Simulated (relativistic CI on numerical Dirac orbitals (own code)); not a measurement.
## Inner-shell lines of Db LXXXIV

Method of calculation: Dirac-Coulomb-Breit CI, separate exchange-only KLI orbitals for each configuration, QED by a radiative potential, unscaled Slater integrals (own radial code, finite nucleus).

Configurations in the expansion (outside the closed core 2s2 2p6 3s2 3p6): 1s²3d⁴, 1s3d⁴4p. Levels of other configurations are missing.

The table holds the strongest lines. The upper levels have an inner-shell vacancy. Auger decay, open to those above the ionisation limit, is not computed, and radiative decays to configurations outside the model are missing too. Absolute energies can be off by a few tenths of a per cent, so close lines can change order. LS names give the leading component, which can be well under half, for lower levels too. Brackets number the levels in order of energy.

```tsv
λ (Å)	Upper	Lower	A (s⁻¹)	gA (s⁻¹)
0.0772338	1s3d⁴4p ³I°7 [59]	1s²3d⁴ ¹I6 [11]	2.98e+15	4.48e+16
0.0772249	1s3d⁴4p ³I°7 [116]	1s²3d⁴ ³H6 [22]	2.99e+15	4.48e+16
0.0768614	1s3d⁴4p ³G°4 [158]	1s²3d⁴ ³F3 [5]	5.99e+15	5.39e+16
0.0768559	1s3d⁴4p ⁵F°4 [213]	1s²3d⁴ ⁵D3 [9]	6.00e+15	5.40e+16
0.0768557	1s3d⁴4p ³G°5 [205]	1s²3d⁴ ³H4 [8]	4.35e+15	4.79e+16
0.0768553	1s3d⁴4p ³F°4 [275]	1s²3d⁴ ³F4 [17]	5.93e+15	5.33e+16
0.0768543	1s3d⁴4p ³G°5 [276]	1s²3d⁴ ³F4 [17]	6.36e+15	7.00e+16
0.0768543	1s3d⁴4p ¹F°3 [286]	1s²3d⁴ ¹D2 [18]	6.52e+15	4.56e+16
0.0768538	1s3d⁴4p ¹I°6 [225]	1s²3d⁴ ¹I6 [11]	4.45e+15	5.79e+16
0.0768538	1s3d⁴4p ³H°5 [250]	1s²3d⁴ ³G4 [14]	6.11e+15	6.73e+16
0.0768537	1s3d⁴4p ³H°6 [220]	1s²3d⁴ ³H5 [10]	4.51e+15	5.86e+16
0.0768532	1s3d⁴4p ¹K°7 [229]	1s²3d⁴ ¹I6 [11]	5.97e+15	8.95e+16
0.0768495	1s3d⁴4p ⁵F°4 [306]	1s²3d⁴ ⁵D3 [21]	5.91e+15	5.32e+16
0.0768491	1s3d⁴4p ⁵F°5 [302]	1s²3d⁴ ⁵D4 [20]	5.90e+15	6.49e+16
0.0768469	1s3d⁴4p ³F°4 [343]	1s²3d⁴ ³D3 [26]	5.69e+15	5.12e+16
0.0768464	1s3d⁴4p ³H°6 [324]	1s²3d⁴ ³G5 [23]	3.84e+15	4.99e+16
0.0768461	1s3d⁴4p ³I°7 [322]	1s²3d⁴ ³H6 [22]	6.08e+15	9.12e+16
0.0768458	1s3d⁴4p ¹H°5 [366]	1s²3d⁴ ¹G4 [28]	6.20e+15	6.82e+16
0.0768416	1s3d⁴4p ³G°5 [381]	1s²3d⁴ ³F4 [32]	6.96e+15	7.65e+16
0.0768395	1s3d⁴4p ³F°4 [384]	1s²3d⁴ ³F4 [32]	5.27e+15	4.74e+16
```

Run time: the run behind this needed 0.41 s (wall time) on one thread (processor not recorded).
